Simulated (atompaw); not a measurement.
# LDA (PW92) PAW (atompaw) dataset for barium, scalar-relativistic all-electron reference.

The input file (atompaw 4.2.0.5):

```
Ba 56
LDA-PW scalarrelativistic loggrid 2001 logderivrange -5 5 251
6 6 5 0 0 0
6 0 0
6 1 0
5 2 0
0 0 0
c
c
c
c
v
v
c
c
c
v
v
c
c
v
2
3.00 2.95 2.75 2.35
n
n
y
-0.2
n
custom polynom2 7 10 vanderbiltortho besselshape
3 0 troulliermartins
2.30
0.70
3.00
3.00
2.25
2.25
PWSCFOUT
UPFDX 0.0125d0 UPFXMIN -7.d0 UPFZMESH 56.d0
END
```

Command:

```bash
atompaw < Ba.input > Ba.log
```

Resulting log (summary file):

```
[... start of the log left out ...]
   Valence                  :     -422.27329770599715

 PAW parameters:
       lmax =            2
         rc =    3.0123612551233894
        irc =         1512
   rc_shape =    2.9523611752956276
    rc_vloc =    2.7608588778836238
    rc_core =    2.3504076134981760
   Vloc: Norm-conserving Troullier-Martins with l= 3;e=   0.0000E+00
   Projector type: improved polynomial pseudization + Vanderbilt ortho.
   Bessel compensation charge shape zeroed at   2.9524E+00

 Number of basis functions     6
 No.   n  nodes  l      Energy         Cp coeff         Occ
  1    5    4    0   -0.3397484E+01  0.2384665E+00  0.2000000E+01
  2    6    5    0   -0.9081970E+00  0.4192702E+01  0.0000000E+00
  3    5    3    1   -0.2283824E+01 -0.3669348E+01  0.6000000E+01
  4    6    4    1   -0.6521104E+00  0.9424774E+02  0.0000000E+00
  5    5    2    2   -0.9570547E+00 -0.1277755E+03  0.0000000E+00
  6  999    3    2   -0.2000000E+00 -0.1822138E+01  0.0000000E+00

 Eigenvalues of overlap operator (in the basis of projectors):
    1       -1.02881824E+03
    2       -2.92407899E+00
    3        3.85023888E-02
    4        3.03588228E+00
    5        9.57074908E+04
    6        1.21005626E+05

The overlap operator has at least one negative eigenvalue!
It might be not positive definite...
Program is stopping.
This probably means that your projectors are too similar
or that your PAW basis is incomplete.
Advice: try to change your input parameters (f.i. : reference energies).
```

The run stopped because the overlap operator built from these waves and projectors is not positive definite.

The run took about 4.2 s on one core of a shared server CPU.
